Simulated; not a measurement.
Values are calculated unless marked as measured or tabulated.
Pb+, configuration [Xe] 4f14 5d9.75 6s2 6p1 7s0.25 (fractional occupations, a model configuration).

Code: a radial shooting solver on a logarithmic mesh with Libxc functionals. Model: Dirac Kohn-Sham, exchange-only LDA, spin-unpolarised, spherical densities, finite nucleus; open shells fill j = l - 1/2 first; Fermi nuclear charge, rms radius 5.5012 fm.

Energy parts (eV):
| part | energy |
|---|---|
| total | -568783.08 |
| kinetic | 661397.36 |
| electron-nucleus | -1438892.31 |
| Hartree | 218775.30 |
| exchange | -10063.43 |

Orbitals (lengths in bohr, moments of r in powers of bohr; r(max) is where P^2 peaks; r(90%) holds 90 % of the orbital's charge):
orbital,occ.,eigenvalue (eV),r(max),<r^4>,r(90%),<r>
1s1/2,2,-87855.17,0.009854,3.548e-07,0.0294,0.01607
2s1/2,2,-15709.26,0.05743,0.00005083,0.105,0.06696
2p1/2,2,-15098.15,0.04199,0.00002991,0.0918,0.05490
2p3/2,4,-12911.27,0.04971,0.00004824,0.104,0.06381
3s1/2,2,-3776.119,0.1616,0.001837,0.256,0.1741
3p1/2,2,-3497.945,0.1505,0.001588,0.248,0.1645
3p3/2,4,-3010.156,0.1661,0.002257,0.271,0.1808
3d3/2,4,-2548.353,0.1288,0.001478,0.244,0.1570
3d5/2,6,-2444.450,0.1331,0.001642,0.251,0.1619
4s1/2,2,-860.0737,0.3630,0.04028,0.552,0.3845
4p1/2,2,-739.4025,0.3603,0.04241,0.560,0.3855
4p3/2,4,-619.7543,0.3922,0.05947,0.609,0.4202
4d3/2,4,-422.0491,0.3832,0.06859,0.633,0.4248
4d5/2,6,-399.7140,0.3929,0.07583,0.649,0.4360
5s1/2,2,-151.8381,0.7893,0.9604,1.22,0.8535
4f5/2,6,-143.4801,0.3471,0.1161,0.716,0.4510
4f7/2,8,-138.4473,0.3516,0.1228,0.726,0.4573
5p1/2,2,-110.4269,0.8269,1.302,1.31,0.9112
5p3/2,4,-87.8217,0.9045,1.933,1.45,1.004
5d3/2,4,-30.6273,1.053,6.046,1.92,1.271
5d5/2,5.75,-27.9964,1.086,7.094,2.00,1.319
6s1/2,2,-19.2903,1.939,48.53,3.26,2.234
6p1/2,1,-11.2410,2.295,119.5,4.08,2.744
6p3/2,0,-9.3202,2.586,193.5,4.61,3.095
7s1/2,0.25,-4.4249,5.399,2414,8.67,6.024
7p1/2,0,-2.9998,6.878,6068,10.9,7.588
6d3/2,0,-2.9289,5.015,3075,9.29,6.092
6d5/2,0,-2.8637,5.180,3357,9.50,6.248
7p3/2,0,-2.7263,7.509,8216,11.8,8.201

The highest occupied level is 7s1/2 at -4.425 eV. The configuration is held as typed, so some empty levels lie below it. The electron density at the nucleus is 2.725e+06 e/bohr^3. Summed over all electrons, <r^2> = 64.94 bohr^2, which gives a Langevin (diamagnetic) susceptibility term of -51.4 x 10^-6 cm^3/mol. The density falls to 0.001 e/bohr^3 at r = 4.21 bohr.

Time and hardware: the calculation behind this took 0.25 s (wall time) on one thread (processor not recorded).
